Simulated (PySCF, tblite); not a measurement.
Species: C6H10O2Si.
SMILES: `C1([SiH2]C[C@H](OC1)C=O)=C`

Jobs on this species (19 atoms, 76 electrons) with PySCF (density fitting) and tblite. Hardware of each: an Arm Neoverse V1 with one thread, on a shared host. The host was shared with other jobs, so the times are rough.

```tsv
level and settings	work	basis functions	SCF cycles	wall time
GFN2-xTB	L-BFGS relaxation	–	–	–
PBE0/pcSseg-1	shieldings, ring-centre shieldings, charges and field gradients	210	?	?
GFN2-xTB	Hessian by finite differences	–	–	–
```

Question: Fill in the missing figures.

Answer: 
- PBE0/pcSseg-1; shieldings, ring-centre shieldings, charges and field gradients: 46 s, 15 SCF cycles

---

Species: C6H9BNP.
SMILES: `N#CC/C(C#C)=C/[BH2-][PH3+]`

Jobs on this species (18 atoms, 72 electrons) with PySCF (density fitting) and tblite. Hardware of each: Arm Neoverse N1, one thread (shared host). The host was shared with other jobs, so the times are rough.

| level and settings | work | basis functions | SCF cycles | wall time |
| --- | --- | --- | --- | --- |
| PBE0/pcSseg-1 | shieldings, charges and field gradients, density and orbital grids written | 205 | ? | ? |
| GFN2-xTB | Hessian by finite differences | – | – | – |
| GFN2-xTB | L-BFGS relaxation | – | – | – |

Question: Fill in the missing figures.

Answer: 
- PBE0/pcSseg-1; shieldings, charges and field gradients, density and orbital grids written: 89 s, 16 SCF cycles

---

Species: C₈H₁₀GeO.
SMILES: `C1=C[CH2][GeH]([c]2ccco2)[CH2]1`

Jobs on this species (20 atoms, 98 electrons) with PySCF (density fitting) and tblite. Hardware of each: an Arm Neoverse V1 with one thread, on a shared host. Times come from a shared host and carry two figures at best.

```tsv
level and settings	work	basis functions	SCF cycles	wall time
GFN2-xTB	Hessian by finite differences	–	–	–
GFN2-xTB	L-BFGS relaxation	–	–	–
PBE0/pcSseg-1	shieldings, ring-centre shieldings, charges and field gradients	244	12	72 s
```

Q: Fill in the missing figures.

A: 
